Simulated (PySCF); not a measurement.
A PySCF script (with the pyscf-properties extension) for the NMR shieldings of `C=CC(C=C)OBBr`, C5H8BBrO, on a GFN2-xTB geometry:

```python
import basis_set_exchange as bse
import numpy as np
from pyscf import gto, dft
from pyscf.prop import nmr

atoms = """
C    -1.319828    1.845849    0.314605
C    -0.797176    0.957130   -0.507896
C     0.134676   -0.139665   -0.062677
C    -0.412087   -1.477112   -0.473269
C    -0.898881   -2.358787    0.377776
O     1.399644    0.048351   -0.705321
B     2.442787    0.685594   -0.243898
Br    2.483003    1.499160    1.470659
H    -1.111688    1.836432    1.372001
H    -1.978468    2.621185   -0.037762
H    -0.994424    0.979767   -1.570754
H     0.259219   -0.095956    1.027789
H    -0.386541   -1.666797   -1.537007
H    -1.302614   -3.300218    0.048158
H    -0.920522   -2.171643    1.438721
H     3.395301    0.745655   -0.922536
"""
names = dict.fromkeys(["C", "O", "B", "Br", "H"], "pcSseg-1")
basis = {el: gto.basis.parse(bse.get_basis(n, elements=[el], fmt="nwchem")) for el, n in names.items()}
mol = gto.M(atom=atoms, basis=basis, charge=0, verbose=0)
mf = dft.RKS(mol, xc="PBE0")
mf.grids.level = 2
mf.grids.alignment = dft.numint.BLKSIZE   # the property module wants whole blocks of grid points
mf.conv_tol = 1e-9
mf.kernel()

calc = nmr.RKS(mf)   # GIAO
C = mf.mo_coeff
Co = C[:, mf.mo_occ > 0]
resp = mf.gen_response(singlet=True, hermi=2)
def vind(x):   # induced exchange potential for any number of trial vectors
    d = np.einsum("pi,xij,qj->xpq", C, 2 * x.reshape(-1, C.shape[1], Co.shape[1]), Co, optimize=True)
    return np.einsum("xpq,pi,qj->xij", resp(d - d.transpose(0, 2, 1)), C, Co, optimize=True).ravel()
mo1, _ = nmr.rhf.solve_mo1(calc, with_cphf=vind)
sigma = calc.kernel(mo1)
for i, s in enumerate(sigma):   # ppm
    print("%2d %-2s %9.2f" % (i, mol.atom_pure_symbol(i), np.trace(s) / 3))
```

Task: What are the results?

Result: 
```
 0 C      60.53
 1 C      40.78
 2 C      99.37
 3 C      40.44
 4 C      62.48
 5 O      92.93
 6 B      62.79
 7 Br   2352.46
 8 H      25.96
 9 H      26.16
10 H      25.54
11 H      26.01
12 H      25.19
13 H      26.18
14 H      26.07
15 H      26.17
```

These numbers come from an equivalent density-fitted implementation of the same equations, which agrees with the script to about 0.01 ppm for H and up to a few tenths of a ppm for heavy atoms, so last digits may differ.

Relativistic effects, spin–orbit coupling among them, are left out; they matter for Br and for the light atoms bonded to it.

Size and cost of the density-fitted run: 200 basis functions, 45 s wall time on 1 thread of an Arm Neoverse V1, shared host; peak memory 1 GiB.
